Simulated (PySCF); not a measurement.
Compound: [Ag(CO)3]+, C3AgO3 (charge +1 and singlet state).
Geometry (PBE0-D3(BJ)/def2-SVP, Å), atoms numbered from 1 in this order:
```xyz
7
C3AgO3 angstrom
Ag    -0.0195   -0.0015   -0.0019
C      2.1675    0.0234   -0.0071
O      3.2866    0.0394   -0.0119
C     -1.1096    1.8913   -0.0052
O     -1.6598    2.8660   -0.0047
C     -1.0693   -1.9155    0.0103
O     -1.5959   -2.9032    0.0204
```

The closed-shell ground state was solved at several levels (PySCF, density fitting, gas phase). Atoms past krypton carry effective core potentials; spin–orbit coupling is left out.

```json
{"level": "PBE0/pcSseg-1 (def2-TZVP on Ag)", "basis functions": "142", "total energy (Eh)": "-486.3179", "HOMO (eV)": "-14.74", "LUMO (eV)": "-7.23", "gap (eV)": "7.51"}
{"level": "wB97X-D/pcSseg-1 (def2-TZVP on Ag)", "basis functions": "142", "total energy (Eh)": "-486.6334", "HOMO (eV)": "-16.66", "LUMO (eV)": "-5.48", "gap (eV)": "11.18"}
```

(1) Estimate the row for CAM-B3LYP/def2-SVPD, a basis of 163 functions; the other rows only guide the guess.

(2) Over all these levels, which gives the widest orbital gap and which the narrowest?

Results:

(1) Total energy -486.2905 Eh, HOMO -16.07 eV, LUMO -6.20 eV, gap 9.87 eV.

(2) wB97X-D/pcSseg-1 (def2-TZVP on Ag) (range-separated hybrid) has the widest, 11.18 eV, and PBE0/pcSseg-1 (def2-TZVP on Ag) (global hybrid, 25 % exact exchange) the narrowest, 7.51 eV. The two share the basis. From the narrowest to the widest the HOMO moves by -1.92 eV and the LUMO by +1.75 eV.

Note: wB97X-D ran without an empirical dispersion term, which enters the total energy and its gradient alone.

Wall times with 7 atoms in the input: PBE0/pcSseg-1 Ag:def2-TZVP NMR shielding, 11 s; wB97X-D/pcSseg-1 Ag:def2-TZVP NMR shielding, 15 s; TDDFT CAM-B3LYP/def2-SVPD, 94 s. They ran on one thread (processor not recorded). Each time covers all that its run computed.
